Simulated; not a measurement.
A set of 12 reactions (ligand exchange), with CCSD(T)/CBS values in kJ/mol:

| reaction | ΔE |
| --- | --- |
| `C[O][SnH3]` + `N[SiH3]` → `[SiH3][NH][SnH3]` + CH₃OH | 8.0 |
| `N[Si@H](F)[Si@@H](N)F` + `N[SiH](F)S` → `N[Si@@H](F)S[Si@@H](N)F` + `N[SiH2]F` | -92.9 |
| `BCBO` + `OC(O)O` → `BOC(O)O` + `CBO` | -125.1 |
| `C[O][SnH3]` + `C#CN` → `C#C[NH][SnH3]` + CH₃OH | 7.3 |
| `B[N]1[CH2][AlH]1` + `[CH3][Al]([CH3])[NH2]` → `B[NH][Al]([CH3])[CH3]` + `[CH2]1[NH][AlH]1` | 7.1 |
| `BB[SiH2]C` + `C=CS` → `C=CS[SiH2]C` + `BB` | -66.6 |
| `F[CH2][SnH2][SiH3]` + HCl → `[SiH3][SnH2][Cl]` + `CF` | -129.0 |
| `[CH3][InH]/[CH]=C\F` + `C=C=CO` → `C=C=C[O][InH][CH3]` + `C=CF` | -69.6 |
| `[BH2][GeH2][Cl]` + CH₃SH → `BSC` + `[Cl][GeH3]` | -114.8 |
| `[OH][GeH]([OH])[GeH3]` + `NC=O` → `O=C[NH][GeH3]` + `[OH][GeH2][OH]` | 10.6 |
| `[OH][SnH2][NH][SiH3]` + `CB(O)S` → `CB(S)O[SiH3]` + `[NH2][SnH2][OH]` | -19.4 |
| `FC[SiH2]S` + `OCS` → `SCO[SiH2]S` + `CF` | -126.9 |

Calculated with an electronic-structure code (gas phase, PBE0-D4/def2-TZVP geometries, no zero-point term in ΔE). CCSD(T)/CBS is the MP2 limit (def2-TZVPP, def2-QZVPP) plus CCSD(T) − MP2 in def2-TZVPP, frozen cores. This one scheme is used for every species. DFT in def2-TZVPP. Elements past krypton have def2 core potentials. For Ge, In, Sn outer-core shells are correlated without core-valence functions, which leaves a few kJ/mol of doubt a bond. Scalar relativity is left out up to krypton. Each species was taken in one conformer, which may not be the lowest.

(1) Give the mean, mean absolute and largest difference (level minus CCSD(T)/CBS, kJ/mol) for: r2SCAN-D4, PBE0-D4, ωB97M-V, B2PLYP, PBE, PBE0, HF/def2-TZVPP, MP2/def2-TZVPP, CCSD/def2-TZVPP, CCSD(T)/def2-TZVPP, MP2/def2-QZVPP, SCS-MP2/def2-QZVPP, HF/CBS(def2), CCSD/CBS(def2). (Best estimate.)

The largest T1 diagnostic in the set is 0.016, for `NC=O` (customary mark 0.02).

CCSD(T)/CBS is a level of theory with its own doubt, and the functionals carry their triple-zeta basis error, so these figures describe this set and don't rank the functionals.

## Answers

(1) The calculation gave: 
| level | mean | mean absolute | largest |
| --- | --- | --- | --- |
| r2SCAN-D4 | 1.4 | 3.6 | -9.7 |
| PBE0-D4 | 3.8 | 5.2 | 12.6 |
| ωB97M-V | 1.2 | 2.4 | 11.1 |
| B2PLYP | 0.5 | 3.4 | 7.8 |
| PBE | 7.7 | 9.3 | 18.8 |
| PBE0 | 5.1 | 6.5 | 14.1 |
| HF/def2-TZVPP | -3.5 | 8.8 | -27.7 |
| MP2/def2-TZVPP | -2.8 | 4.5 | -8.9 |
| CCSD/def2-TZVPP | 1.1 | 2.7 | 11.9 |
| CCSD(T)/def2-TZVPP | 0.7 | 2.6 | 7.6 |
| MP2/def2-QZVPP | -3.4 | 3.8 | -10.2 |
| SCS-MP2/def2-QZVPP | -3.0 | 3.6 | -8.6 |
| HF/CBS(def2) | -4.1 | 9.2 | -29.4 |
| CCSD/CBS(def2) | 0.5 | 1.3 | 4.5 |

Wall-clock times of runs on species here (2 to 14 atoms): PBE0-D4/def2-TZVPP single point (45 runs), 0.2 to 19 s each on 2 to 4 threads, plus one NVIDIA H100 GPU for 3 of the runs; wB97M-V/def2-TZVPP single point (45 runs), 0.8 to 22 s each on 2 to 4 threads, plus one NVIDIA H100 GPU for 3 of the runs; PBE0-D4/def2-TZVP relaxation (45 runs), 0.65 s to 4.2 min each on 2 to 4 threads, plus one NVIDIA H100 GPU for 4 of the runs; PBE0-D4/def2-TZVP vibrational analysis (38 runs), 1.5 s to 3.5 min each on 2 to 4 threads, plus one NVIDIA H100 GPU for 2 of the runs. They ran on various AMD EPYC, Arm Neoverse and Intel Xeon processors (where recorded). Some hosts and some GPUs were shared with other jobs. The program was a development build.
